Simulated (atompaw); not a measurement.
**Pseudopotential generation for Ho: PAW (atompaw), PBE, scalar-relativistic.**

Input for atompaw 4.2.0.5:

```
Ho 67
GGA-PBE scalarrelativistic loggrid 2001 logderivrange -6 5 276
6 6 5 4 0 0
6 0 1
6 1 1
5 2 1
4 3 10
0 0 0
c
c
c
c
v
v
c
c
c
v
v
c
c
v
c
2
2.60 2.55 2.30 2.50
n
n
y
1.15
n
custom polynom2 7 10 vanderbiltortho besselshape
3 0 ultrasoft
1.90
2.00
1.70
2.60
2.25
2.60
PWSCFOUT
UPFDX 0.0125d0 UPFXMIN -7.d0 UPFZMESH 67.d0
END
```

Command:

```bash
atompaw < Ho.input > Ho.log
```

Output (summary file):

```
Completed calculations for Ho (AE)

 Exchange-correlation type: GGA, Perdew-Burke-Ernzerhof

 Radial integration grid is logarithmic
 r0 =   1.0133651E-04 h =   6.7895459E-03   n =      2001 rmax =   8.0000000E+01

 Scalar relativistic calculation

 AEatom converged in  32 iterations
   nz     =  67.00
   delta  =       2.130770720662E-14

 All Electron Orbital energies:
  n  l      occupancy      energy
  1  0      2.0000000E+00 -4.0798322E+03
  2  0      2.0000000E+00 -6.8293315E+02
  3  0      2.0000000E+00 -1.5306726E+02
  4  0      2.0000000E+00 -3.0754586E+01
  5  0      2.0000000E+00 -4.1005175E+00
  6  0      1.0000000E+00 -3.7636663E-01
  2  1      6.0000000E+00 -6.0502919E+02
  3  1      6.0000000E+00 -1.2926611E+02
  4  1      6.0000000E+00 -2.2913885E+01
  5  1      6.0000000E+00 -2.2419204E+00
  6  1      1.0000000E+00 -1.4265887E-01
  3  2      1.0000000E+01 -9.9085431E+01
  4  2      1.0000000E+01 -1.2325291E+01
  5  2      1.0000000E+00 -2.3952553E-01
  4  3      1.0000000E+01 -7.8823223E-01

 Total energy
   Total                    :   -25232.13005141374015

 ---
 Completed calculations for Ho (SC)

 Exchange-correlation type: GGA, Perdew-Burke-Ernzerhof

 Radial integration grid is logarithmic
 r0 =   1.0133651E-04 h =   6.7895459E-03   n =      2001 rmax =   8.0000000E+01

 Scalar relativistic calculation

 SCatom converged in   4 iterations
   nz     =  67.00
   delta  =       3.305360330774E-14

 Valence Electron Orbital energies:
  n  l      occupancy      energy
   5  0      2.0000000E+00 -4.1005175E+00
   6  0      1.0000000E+00 -3.7636663E-01
   5  1      6.0000000E+00 -2.2419204E+00
   6  1      1.0000000E+00 -1.4265887E-01
   5  2      1.0000000E+00 -2.3952553E-01

 Total energy
   Total                    :   -25232.13005140749374
   Valence                  :     -602.23469979905644

 PAW parameters:
       lmax =            2
         rc =    2.6118479151138949
        irc =         1497
   rc_shape =    2.5591842318351397
    rc_vloc =    2.3113716009844638
    rc_core =    2.5075823852420571
   Vloc: Non norm-conserving form with l= 3;e=   0.0000E+00
   Projector type: improved polynomial pseudization + Vanderbilt ortho.
   Bessel compensation charge shape zeroed at   2.5592E+00

 Number of basis functions     6
 No.   n  nodes  l      Energy         Cp coeff         Occ
  1    5    4    0   -0.4100517E+01 -0.4163850E+00  0.2000000E+01
  2    6    5    0   -0.3763666E+00 -0.5776523E+01  0.1000000E+01
  3    5    3    1   -0.2241920E+01 -0.1855103E+00  0.6000000E+01
  4    6    4    1   -0.1426589E+00  0.2992368E+02  0.1000000E+01
  5    5    2    2   -0.2395255E+00  0.4965435E+01  0.1000000E+01
  6  999    3    2    0.1150000E+01  0.9581258E+00  0.0000000E+00

 Eigenvalues of overlap operator (in the basis of projectors):
    1        2.87452829E-01
    2        3.29153364E-01
    3        4.39843243E-01
    4        1.78728870E+01
    5        8.21431815E+02
    6        5.28603132E+04

 Orbital leakage outside PAW augmentation regions
   orb  is_core?  %out_of_sphere
   1 0    T           0.00
   2 0    T           0.00
   3 0    T           0.00
   4 0    T           0.00
   5 0    F           0.65
   6 0    F          82.00
   2 1    T           0.00
   3 1    T           0.00
   4 1    T           0.00
   5 1    F           3.35
   6 1    F          95.20
   3 2    T           0.00
   4 2    T           0.00
   5 2    F          43.91
   4 3    T           0.60

 Summary of PAW energies
   Total valence energy     :   -602.23469448447611
   Smooth energy            :     77.41932753862763
   One center               :   -679.65402202310372
   Smooth kinetic           :     26.38961270250450
   Vloc energy              :     58.51231600515129
   Smooth exch-corr         :    -13.49687765052483
   One-center xc            :   -526.15007387887590
```

The run took about 12 s on one core of a shared server CPU.
